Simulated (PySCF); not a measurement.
Magnetic shielding above rings: a mixed set.

Definitions: NICS(0) = −σiso at the ring centroid; NICS(1) = −σiso and NICS(1)zz = −σzz at ±1 Å along the ring normal z. Level: GIAO PBE0/pcSseg-1 (PySCF, non-relativistic, gas phase) on the GFN2-xTB geometries, one conformer each. Atom numbers follow the mapped SMILES.

Question: Order these rings by mean NICS(1)zz, lowest (most negative) first (ppm).
A. ring C1–Si2–C3–Si4–Si5–Si6 in `[CH2:1]1[SiH2:2][CH2:3][SiH2:4][SiH2:5][SiH2:6]1`
B. ring C2–Si3–Si4–Si6 in `[CH3:1][C@H:2]1[SiH2:3][Si@H:4]([SiH3:5])[SiH2:6]1`
C. ring Si2–Si3–C4–N5 in `[F:1][Si@H:2]1[SiH2:3][CH2:4][N:5]1[CH:6]1[CH2:7][CH2:8]1`
D. ring C2–C3–C4–C5–C6–C7 in `[CH3:1][c:2]1[cH:3][cH:4][cH:5][cH:6][c:7]1[C:8]#[P:9]`
E. ring C2–C3–C4–C5–C6 in `[O:1]=[C:2]1[CH2:3][CH2:4][CH2:5][CH2:6]1`
F. ring C3–C4–C5–N6–N8 in `[CH3:1][O:2][c:3]1[cH:4][cH:5][n:6]([CH3:7])[n:8]1`
G. ring C2–O3–C4–C5–N6 in `[F:1][c:2]1[o:3][cH:4][c:5]2[n+:6]1[CH2:7][O:8][CH2:9]2` (charge +1)

Answer: F (-26.9), D (-25.9), G (-20.0), E (-3.0), C (1.7), A (5.1), B (7.7).

| SMILES | ring | NICS(0) | NICS(1) | NICS(1)zz | HOMA | rms pucker (Å) | ring atoms with four or more neighbours |
| --- | --- | --- | --- | --- | --- | --- | --- |
| COc1ccn(C)n1 | 5-membered ring with 2 N; formal bonds all aromatic | -13.5 | -10.9 | -26.9 | 0.94 | 0.00 | 0 |
| Cc1ccccc1C#P | 6-membered carbocycle; formal bonds all aromatic | -8.6 | -11.0 | -25.9 | 0.97 | 0.00 | 0 |
| Fc1occ2[n+]1COC2 | 5-membered ring with N and O; formal bonds all aromatic | -11.5 | -8.0 | -20.0 | 0.54 | 0.00 | 0 |
| O=C1CCCC1 | 5-membered carbocycle; formal bonds all single | 0.6 | -2.7 | -3.0 | – | 0.17 | 4 |
| F[Si@H]1[SiH2]CN1C1CC1 | 4-membered ring with N and 2 Si; formal bonds all single | -6.0 | -2.6 | 1.7 | – | 0.05 | 3 |
| C1[SiH2]C[SiH2][SiH2][SiH2]1 | 6-membered ring with 4 Si; formal bonds all single | -1.6 | -1.6 | 5.1 | – | 0.28 | 6 |
| C[C@H]1[SiH2][Si@H]([SiH3])[SiH2]1 | 4-membered ring with 3 Si; formal bonds all single | 1.0 | -0.7 | 7.7 | – | 0.03 | 4 |

NICS(0) gives another order. The isotropic NICS(1) gives another order. HOMA uses Krygowski's 1993 parameters; it is left out where a ring has a four-coordinate atom, a triple bond, no multiple bond or a kind of bond without parameters. NICS(1) and NICS(1)zz are means over the two faces.

Timing: 7 timed runs behind this (PBE0/pcSseg-1 NMR shielding; inputs of 14 to 18 atoms) needed 12 to 74 s of wall time each (median 50 s), on one thread of various Arm Neoverse and Intel Xeon processors (where recorded). Some hosts were shared, so the times are rough.
